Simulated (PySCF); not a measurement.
The numbers are results of B3LYP-D3(BJ)/def2-TZVP // TPSS-D3(BJ)/def2-SVP (PySCF), not measurements. Isolated molecules, 0 K electronic values unless said otherwise. One relaxed conformer stands for a flexible species; it need not be the lowest. B3LYP has the VWN-RPA correlation part, as in Gaussian. 

Reference species: [Zn(NH2)(OCH3)] (neutral, multiplicity 1).

```json
{
 "charge on the central atom (meta-Löwdin)": "1.20 e",
 "mean_distance_from_the_central_atom_to_its_bonded_neighbours": "1.805 Å"
}
```

Changed species: [Zn(NH2)(Br)] (Y = Br; the reference has Y = OCH3).

**Question.** Give the shifts of the charge on the central atom (meta-Löwdin) and mean distance from the central atom to its bonded neighbours.

**Answer.** the charge on the central atom (meta-Löwdin) falls by 0.06 e, to 1.14 e; the mean distance from the central atom to its bonded neighbours goes up by 0.234 Å, to 2.039 Å.
